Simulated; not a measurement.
Reaction (substitution at a C–C bond): `CC[SiH2][SnH3]` + `[SH][Ga]([Cl])[Cl]` → `C[S][Ga]([Cl])[Cl]` + `C[SiH2][SnH3]`

Computed with an electronic-structure code on PBE0-D4/def2-TZVP structures; ΔE is electronic, products minus reactants. CBS: MP2 limit from def2 TZ/QZ plus the TZ coupled-cluster correction, frozen cores. DFT in def2-TZVPP. def2 core potentials past Kr. For Ga, Sn outer-core shells are correlated without core-valence functions, which leaves a few kJ/mol of doubt a bond. Scalar relativity is left out up to krypton. Each species was taken in one conformer, which may not be the lowest.

```
  level  ΔE (kJ/mol)
ωB97X-V          4.4
ωB97M-V          4.5
 B2PLYP          2.4
   PBE0          2.9
```

Problem. What does CCSD(T)/CBS give? (An estimate is asked.)

Solution. The calculation gave: +3.9 kJ/mol. The listed levels differ from it by 0.5, 0.6, -1.5, -1.0 kJ/mol.

Largest T1 diagnostic among the species: 0.012.

CCSD(T)/CBS has its own doubt, a few kJ/mol and more with outer-core shells, so smaller differences from it don't rank the levels.

Wall times of runs on species here: PBE0-D4/def2-TZVP vibrational analysis (3 runs), 95 s to 3 min each. They ran on 2 to 4 threads of Arm Neoverse V1 or Arm Neoverse V2 (where recorded). Some shared hosts; development build.
